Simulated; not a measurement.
The californium ion Cf4+, configuration [Rn] 5f7 6d1 (not the ground configuration). All-electron calculation, scalar-relativistic Kohn-Sham, SOGGA, spin-unpolarised, spherical densities, finite nucleus; Fermi nuclear charge, rms radius 5.84 fm (estimated from 0.836 A^(1/3) + 0.57 fm). Program: a radial shooting solver on a logarithmic mesh with Libxc functionals.

Normalised radial functions P(r) = r R(r), r in bohr:

r               5s       7p
0.0008215   0.1665   0.0010
0.001122    0.1996   0.0017
0.001546    0.2364   0.0028
0.002112    0.2725   0.0045
0.002885    0.3040   0.0073
0.003973    0.3230   0.0118
0.005427    0.3162   0.0186
0.007414    0.2684   0.0287
0.01021     0.1596   0.0429
0.01395    -0.0124   0.0602
0.01906    -0.2297   0.0775
0.02624    -0.4269   0.0866
0.03585    -0.4662   0.0733
0.04898    -0.2276   0.0251
0.06745     0.2739  -0.0547
0.09215     0.6592  -0.1150
0.1259      0.4255  -0.0838
0.1734     -0.4560   0.0579
0.2369     -0.9502   0.1636
0.3236     -0.1670   0.0592
0.4456      1.2063  -0.1809
0.6088      1.5617  -0.1990
0.8317      0.8871   0.1066
1.145       0.2381   0.3694
1.565       0.0301   0.1960
2.138       0.0015  -0.3015
2.944       0.0000  -0.6547
4.022       0.0000  -0.5430
5.494       0.0000  -0.2164
7.566       0.0000  -0.0356
10.34       0.0000  -0.0021

5s: eigenvalue -455.62 eV, 4 radial nodes at r = 0.0137, 0.0573, 0.149, 0.336 bohr, <r> = 0.589 bohr, 90 % of the charge inside 0.829 bohr. 7p (empty): eigenvalue -25.511 eV, 5 radial nodes at r = 0.0546, 0.155, 0.350, 0.760, 1.79 bohr, <r> = 3.35 bohr, 90 % of the charge inside 4.68 bohr.

Cost: the calculation behind this took 0.2 s on one thread (processor not recorded).
